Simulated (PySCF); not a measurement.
B2O2, SMILES O=BB=O. Heavy atoms are numbered as in [O:1]=[B:2][B:3]=[O:4].

Coordinates come from a PBE0-D3(BJ)/def2-TZVP optimisation. Other conformers were not sampled.

The numbers are results of PySCF with M06-2X/def2-TZVPD, not measurements.

Atomic charges (e), one atom of each kind:

```csv
atom,meta-Löwdin,IAO
O1,-0.33,-0.36
B2,0.33,0.36
```
